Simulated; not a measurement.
C2H6ClNOSi can be A, `C=C[Si](N)(O)Cl`, or B, `CC(=O)N[SiH2]Cl`.

Gas-phase electronic energies from the program, PBE0-D4/def2-TZVP geometries. CCSD(T)/CBS is the MP2 limit (def2-TZVPP, def2-QZVPP) plus CCSD(T) − MP2 in def2-TZVPP, frozen cores. DFT in def2-TZVPP. B3LYP here is the variant with VWN-RPA as its local correlation; programs differ in this. Each species was taken in one conformer, which may not be the lowest.

Problem. Which isomer does CCSD(T)/CBS put lower? Give the gap. (An estimate is asked.)

Solution. The program gave: A, by 26.3 kcal/mol.

Problem. Give E(B) − E(A) in kcal/mol with PBE0-D4, B2PLYP, B3LYP, ωB97M-V, B3LYP-D4, CCSD(T)/def2-TZVPP, HF/def2-TZVPP. (An estimate is asked.)

Solution. The program gave: PBE0-D4 20.2, B2PLYP 22.7, B3LYP 21.2, ωB97M-V 23.3, B3LYP-D4 22.4, CCSD(T)/def2-TZVPP 24.5, HF/def2-TZVPP 22.2. None reverses the order clearly.

Largest T1 diagnostic: 0.013.

The D4 term adds +1.2 kcal/mol with B3LYP and +0.7 kcal/mol with PBE0; it sums over pairs of atoms, weighted by their polarisabilities, and B3LYP, whose exchange is more repulsive, gets the larger term. In def2-TZVPP, CCSD(T) changes the Hartree–Fock value by +2.4 kcal/mol (the triples alone add −0.4 kcal/mol) and MP2 changes it by +3.2 kcal/mol.

Wall-clock times of runs on species here (12 atoms): PBE0-D4/def2-TZVPP single point (2 runs), 1.8 to 2.6 s each; PBE0-D4/def2-TZVP relaxation (2 runs), 20 to 90 s each. They ran on one NVIDIA H100 GPU, with 2 threads of AMD EPYC 7R13. The hosts and some GPUs were shared, so the times are rough. The program was a development build.
